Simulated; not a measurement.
A set of 12 reactions (substitution), with CCSD(T)/CBS values in kJ/mol:

| reaction | ΔE |
| --- | --- |
| `F[CH]([SiH3])[GeH3]` + `OCF` → `FCOC(F)[SiH3]` + GeH₄ | 27.2 |
| `CCC(C)(C)O` + H–F → `CC(C)(O)F` + `CC` | -0.3 |
| `CC#CC=S` + H₂S → `CC#CS` + `C=S` | 44.8 |
| `FCCl` + `[CH2]1[NH][AlH]1` → `FC[N]1[CH2][AlH]1` + HCl | -41.4 |
| `[SiH3]C1O[SiH2]1` + H₂S → `SC1O[SiH2]1` + SiH₄ | 35.8 |
| `OC(O)O` + `N[SiH3]` → `OC(O)N[SiH3]` + H₂O | 0.0 |
| `C[CH2][AlH][O][SiH3]` + `B[SeH]` → `B[Se]CC` + `[AlH2][O][SiH3]` | 24.8 |
| `BCC(Cl)Br` + H–F → `FC(Cl)Br` + `BC` | 62.2 |
| `C[CH2][Zn][CH2]C` + `N[SiH2][GaH2]` → `CN[SiH2][GaH2]` + `C[CH2][Zn][CH3]` | 17.9 |
| `BCC(Cl)Br` + HBr → `ClC(Br)Br` + `BC` | 50.6 |
| `FB1CC1Cl` + H–F → `FB1CC1F` + HCl | 41.5 |
| `CC[SiH](O)O` + `OB(F)Br` → `COB(F)Br` + `C[SiH](O)O` | 40.2 |

Computed with an electronic-structure code on PBE0-D4/def2-TZVP structures; ΔE is electronic, products minus reactants. CCSD(T)/CBS adds triple-zeta CCSD(T) − MP2 to the extrapolated MP2 energy (def2 sets, frozen cores). This one scheme is used for every species. Functionals use def2-TZVPP. B3LYP here is the variant with VWN-RPA as its local correlation; programs differ in this. For Br, Ga, Ge, Se outer-core shells are correlated without core-valence functions, which leaves a few kJ/mol of doubt a bond. Scalar relativity is left out up to krypton. One conformer a species, not always the lowest.

Question: Give the mean, mean absolute and largest difference (level minus CCSD(T)/CBS, kJ/mol) for: B3LYP-D4, ωB97X-V, ωB97M-V, B2PLYP, PBE, r2SCAN, PBE0, B3LYP, HF/def2-TZVPP, MP2/def2-TZVPP, SCS-MP2/def2-TZVPP, CCSD(T)/def2-TZVPP, MP2/def2-QZVPP, SCS-MP2/def2-QZVPP. (An estimate is asked.)

Answer: The calculation gave: 
| level | mean | mean absolute | largest |
| --- | --- | --- | --- |
| B3LYP-D4 | -5.4 | 8.0 | -20.8 |
| ωB97X-V | -5.7 | 7.4 | -19.9 |
| ωB97M-V | -3.9 | 5.9 | -17.6 |
| B2PLYP | -4.9 | 7.3 | -21.9 |
| PBE | -6.2 | 10.7 | -30.7 |
| r2SCAN | -5.0 | 9.6 | -27.0 |
| PBE0 | -4.1 | 7.7 | -22.8 |
| B3LYP | -7.8 | 12.1 | -36.0 |
| HF/def2-TZVPP | -8.3 | 12.7 | -42.8 |
| MP2/def2-TZVPP | 1.3 | 3.3 | 7.0 |
| SCS-MP2/def2-TZVPP | -1.8 | 2.4 | -4.9 |
| CCSD(T)/def2-TZVPP | -1.7 | 2.8 | -5.7 |
| MP2/def2-QZVPP | 2.3 | 4.4 | 9.7 |
| SCS-MP2/def2-QZVPP | -0.8 | 1.4 | -4.3 |

The largest T1 diagnostic in the set is 0.016, for `C=S` (customary mark 0.02).

CCSD(T)/CBS is a level of theory with its own doubt, and the functionals carry their triple-zeta basis error, so these figures describe this set and don't rank the functionals.

Wall-clock times of runs on species here (2 to 18 atoms): PBE0-D4/def2-TZVPP single point (42 runs), 0.15 to 11 s each on 2 to 4 threads, plus one NVIDIA H100 GPU for 2 of the runs; B97M-V/def2-TZVPP single point (35 runs), 0.45 to 24 s each on 2 to 4 threads, plus one NVIDIA H100 GPU for one of the runs; MP2/def2-QZVPP single point (27 runs), 4.2 to 46 s each on 2 to 4 threads, plus one NVIDIA H100 GPU for 2 of the runs; PBE0-D4/def2-TZVP vibrational analysis (35 runs), 0.8 s to 3.3 min each on 2 to 4 threads, plus one NVIDIA H100 GPU for 3 of the runs. They ran on various AMD EPYC, Arm Neoverse and Intel Xeon processors (where recorded). Some hosts and some GPUs were shared, and the program was a development build.
